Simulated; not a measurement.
One change: `S[SiH2]C1BC1` becomes `OC1BC1`.

PBE0-D4/def2-TZVP geometries, multiplicity 1. Each molecule was computed in one conformer, which needn't be the lowest.

```json
{"property": "size of the dipole moment (ωB97M-V/def2-TZVPP) / D", "`S[SiH2]C1BC1`": "1.70"}
{"property": "HOMO–LUMO gap (PBE0/def2-TZVPP) / eV", "`S[SiH2]C1BC1`": "5.69"}
{"property": "LUMO energy (PBE0/def2-TZVPP) / eV", "`S[SiH2]C1BC1`": "-1.62"}
{"property": "size of the dipole moment (PBE/def2-TZVPP) / D", "`S[SiH2]C1BC1`": "1.61"}
{"property": "HOMO energy (PBE0/def2-TZVPP) / eV", "`S[SiH2]C1BC1`": "-7.31"}
{"property": "size of the dipole moment (B3LYP/def2-TZVPP) / D", "`S[SiH2]C1BC1`": "1.69"}
```

Give the same properties after the change, and the shifts. (Estimate.)

The program gave:
```csv
property,`OC1BC1`,shift
size of the dipole moment (ωB97M-V/def2-TZVPP) / D,1.77,0.07
HOMO–LUMO gap (PBE0/def2-TZVPP) / eV,5.88,0.19
LUMO energy (PBE0/def2-TZVPP) / eV,-1.52,0.10
size of the dipole moment (PBE/def2-TZVPP) / D,1.79,0.18
HOMO energy (PBE0/def2-TZVPP) / eV,-7.40,-0.09
size of the dipole moment (B3LYP/def2-TZVPP) / D,1.77,0.08
```

With PBE0 the HOMO falls by 0.09 eV and the LUMO rises by 0.10 eV, so the gap widens by about 0.19 eV. PBE moves the HOMO by 0.11 eV and ωB97M-V by -0.22 eV. Dipoles are sizes alone; their direction can turn.

B3LYP here is the variant with VWN-RPA as its local correlation; programs differ in this.

Positive LUMOs are unbound, so they and the gaps depend on the basis.

Wall times of runs on species here (9 to 12 atoms): PBE0-D4/def2-TZVPP single point (2 runs), 2.7 to 2.9 s each on 2 to 4 threads; B97M-V/def2-TZVPP single point, 9 s on 2 threads; PBE0-D4/def2-TZVP relaxation (2 runs), 24 to 36 s each on 2 to 4 threads; PBE0-D4/def2-TZVP vibrational analysis, 1.7 min on 2 threads. They ran on Arm Neoverse V1 or Arm Neoverse V2. The hosts were shared with other jobs. The program was a development build.
